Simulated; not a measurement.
Reactions of acetonitrile, C$_{2}$H$_{3}$N.

Gas-phase electronic energies from the program, PBE0-D4/def2-TZVP geometries. CBS: MP2 limit from def2 TZ/QZ plus the TZ coupled-cluster correction, frozen cores. This one scheme is used for every species. Functionals use def2-TZVPP. Elements past krypton have def2 core potentials. For In, Se outer-core shells are correlated without core-valence functions, which leaves a few kJ/mol of doubt a bond. Scalar relativity is left out up to krypton. Each species was taken in one conformer, which may not be the lowest.

```csv
reaction,CCSD(T)/CBS(def2) (kJ/mol)
`CC#N` + `CC[SiH2]S` → `CC[SiH2]SC` + `C#N`,47
`CC#N` + `[F][In]([F])[SeH]` → `C[Se][In]([F])[F]` + `C#N`,41
`CC#N` + `CCO` → `CCOC#N` + CH₄,?
`CC#N` + `OCF` → `N#COCF` + CH₄,88
```

Q: Fill in the missing values. (Best estimate.)

A: The calculation gave: `CC#N` + `CCO` → `CCOC#N` + CH₄: +55.8 kJ/mol.

Largest T1 diagnostic: 0.015, for `[F][In]([F])[SeH]`.

Wall-clock times of runs on species here: PBE0-D4/def2-TZVP vibrational analysis (9 runs), 1.7 s to 2.6 min each. They ran on 2 to 4 threads of various AMD EPYC, Arm Neoverse and Intel Xeon processors (where recorded). Some shared hosts; development build.
